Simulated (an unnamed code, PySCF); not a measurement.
Energy difference R1 + R2 → P1, each structure at its B3LYP-D3(BJ)/def2-TZVP stationary point, reached from a drawn start (curvature not checked).
R1: H2O (SMILES O), charge 0, multiplicity 1.
R2, ClCuH4O2 (SMILES O.O.[Cl][Cu]) (charge 0, multiplicity 1, Z-matrix in Å and degrees):
```
O
H 1 0.9636
H 1 0.9735 2 105.73
H 1 1.8175 2 122.18 3 -121.23
O 4 0.9876 1 150.47 2 113.84
H 5 0.9641 4 107.99 1 123.56
Cu 5 1.9728 6 118.06 4 106.32
Cl 7 2.1047 5 155.62 6 -114.57
```
P1, ClCuH6O3 (SMILES O.O.O.[Cl][Cu]) (charge 0, multiplicity 1):
```xyz
11

Cl    -3.462     0.602     0.172
Cu    -1.592    -0.305    -0.087
O      0.217    -0.972    -0.278
H      0.648    -0.828     0.593
H      0.648    -0.390    -0.940
O      0.821    -0.353     2.319
H      0.030     0.150     2.550
H      0.920    -1.023     3.006
O      0.821     0.925    -2.156
H      0.919     0.719    -3.092
H      0.030     1.475    -2.086
```

```tsv
level	reaction energy (meV)
HF/def2-TZVPPD	-232.8
PBE-D4/def2-TZVPPD	-461.3
BLYP/def2-TZVPPD	-397.0
BLYP-D4/def2-TZVPPD	-443.0
r2SCAN-D3(BJ)/def2-TZVPPD	-451.3
B3LYP/def2-TZVPPD	-392.7
B3LYP-D3(BJ)/def2-TZVPPD	-430.3
PBE0/def2-TZVPPD	-401.2
PBE0-D3(BJ)/def2-TZVPPD	-425.8
wB97M-V/def2-TZVPPD	-390.1
B2PLYP-D3(BJ)/def2-TZVPPD	-432.0
MP2/CBS(def2-TZVPPD, def2-QZVPPD)	-449.0
SCS-MP2/def2-QZVPPD	-405.5
MP2/CBS(def2-TZVPPD, def2-QZVPPD) + ΔCCSD(T)/def2-SVPD	-425.2
```

P less R. No zero-point or thermal terms; no spin–orbit coupling. One arrangement of each flexible species, with no search for the lowest. No counterpoise correction.

Cores are frozen in the correlated methods. CBS(a, b) extrapolates the correlation energy as X⁻³ and adds the Hartree–Fock energy of set b.

Run with the unnamed code (Gaussian basis) for Hartree–Fock, density functionals and correlated methods; PySCF for the D3/D4 terms. All values are computed, each at the level named.

The unnamed code is a first-principles code.
